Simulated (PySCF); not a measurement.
Screening by computed properties: pick the candidate that meets the target.

All species are isolated and taken at one optimised geometry, non-relativistic unless stated; the electronic structure was computed with PySCF and density fitting.

Dipoles, sizes and rotational constants follow the conformer. The torsions of the flexible species, by atom-mapped SMILES:
- `[CH3:1][c:2]1[cH:3][p:4][cH:5][p:6][c:7]1[CH:8]1[CH2:9][CH2:10]1`: P6–C7–C8–C9 -89°
- `[CH3:1][C:2]#[C:3][Si@@H:4]([O:5][SiH3:6])[Si@@H:7]([CH3:8])[PH2:9]`: C3–Si4–O5–Si6 71°, C3–Si4–Si7–C8 68°, H–P9–Si7–Si4 -50°, H–P9–Si7–Si4 43°
- `[CH3:1][C@@H:2]([CH2:3][F:4])[CH2:5][C@H:6]([F:7])[CH2:8][F:9]`: C1–C2–C3–F4 73°, C1–C2–C5–C6 -178°, C2–C5–C6–F7 -51°, C5–C6–C8–F9 45°
- `[CH3:1][C@@H:2]([CH2:3][CH2:4][F:5])[CH2:6][CH:7]([F:8])[F:9]`: C1–C2–C3–C4 67°, C2–C3–C4–F5 76°, C1–C2–C6–C7 176°, C2–C6–C7–F8 -51°

(1) Wanted: smallest rotational constant between 0.5 GHz and 0.83 GHz (GFN2-xTB) and HOMO–LUMO gap above 6 eV (PBE0/pcSseg-1), at GFN2-xTB geometries. Which candidate meets both?
A. `CC#C[Si@@H](O[SiH3])[Si@@H](C)P`
B. `FC(C[C@H](CCF)C)F`
C. `Cc1cpcpc1C1CC1`
D. `C[C@@H](CF)C[C@H](F)CF`

## Answers

(1) D. Computed values:
```csv
species,smallest rotational constant,HOMO–LUMO gap
CC#C[Si@@H](O[SiH3])[Si@@H](C)P,0.344 GHz,6.26 eV
Cc1cpcpc1C1CC1,0.565 GHz,5.02 eV
C[C@@H](CF)C[C@H](F)CF,0.794 GHz,10.33 eV
FC(C[C@H](CCF)C)F,0.865 GHz,10.17 eV
```

Run times: 4 timed runs behind this (PBE0/pcSseg-1 NMR shielding; inputs of 20 to 22 atoms) took 25 s to 1.9 min of wall time each, on one thread of various Arm Neoverse and Intel Xeon processors. The hosts were shared, so the times are rough.
